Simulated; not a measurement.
Neutral potassium, 19 electrons, occupied as [Ar] 4s1. Calculated with a radial shooting solver on a logarithmic mesh with Libxc functionals: non-relativistic Kohn-Sham, PBE, spin-polarised, spherical densities, point nucleus; open shells are filled with parallel spins first.

X-ray form factor f0, the Fourier transform of the density (f0(0) = 19):

| sin(theta)/lambda (1/angstrom) | f0 (electrons) |
|---|---|
| 0.05 | 18.237 |
| 0.1 | 16.758 |
| 0.15 | 15.236 |
| 0.2 | 13.718 |
| 0.25 | 12.265 |
| 0.3 | 10.977 |
| 0.4 | 9.060 |
| 0.5 | 7.876 |
| 0.6 | 7.103 |
| 0.8 | 5.932 |
| 1 | 4.829 |
| 1.25 | 3.608 |
| 1.5 | 2.705 |
| 2 | 1.740 |

The calculation behind this took 0.14 s on one thread (processor not recorded).
